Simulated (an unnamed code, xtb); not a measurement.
One start, two levels: C2H7Si (intended: SMILES C[SiH]C), every atom displaced at random, sigma 0.10 A.

```xyz
10

C      0.0226    -0.9969     1.1329
Si     0.8999     0.0309    -0.1503
C     -0.2657     1.1599    -1.0876
H     -1.0977    -1.3637     0.9362
H      0.4758    -1.9084     1.7683
H     -0.2325    -0.4208     2.0534
H      1.8619    -0.7595    -0.9348
H     -0.8767     0.5285    -1.7773
H      0.2018     2.2119    -1.6338
H     -0.9894     1.5179    -0.3073
```
Charge 0, spin multiplicity 2.

With GFN2-xTB as run in xtb the first stationary point (minimum) lies 27.7 kcal/mol below the start; the intended bonds are there; point group Cs.

**Question.** What does B3LYP (VWN5)/def2-TZVP, unrestricted as run in the unnamed code give from the same start?

**Answer.** The same connectivity: the first stationary point (minimum) lies 27.0 kcal/mol below the start; the intended bonds are there; point group Cs.
Bond lengths (Å): C1–Si2 1.887, C1–H4 1.095, C1–H5 1.092, C1–H6 1.092, Si2–C3 1.887, Si2–H7 1.493, C3–H8 1.095, C3–H9 1.092, C3–H10 1.092; angles (°): Si2–C1–H4 110.7, Si2–C1–H5 111.0, Si2–C1–H6 111.2, H4–C1–H5 107.9, H4–C1–H6 107.9, H5–C1–H6 108.0, C1–Si2–C3 112.1, C1–Si2–H7 109.9, C3–Si2–H7 109.9, Si2–C3–H8 110.7, Si2–C3–H9 111.0, Si2–C3–H10 111.2, H8–C3–H9 107.9, H8–C3–H10 107.9 (the first ones only). GFN2-xTB: This xTB method has no spin polarisation; the multiplicity only sets the occupations.
B3LYP (VWN5): <S²> = 0.75. Bonds are judged by distance (1.2 times the sum of covalent radii, 1.32 for bridging hydrogen, 1.5 where pieces are held stiffly; atoms across a flat four-ring of two O, N, S or halogen bridges, and doubly bridged s-block atoms, are not joined).
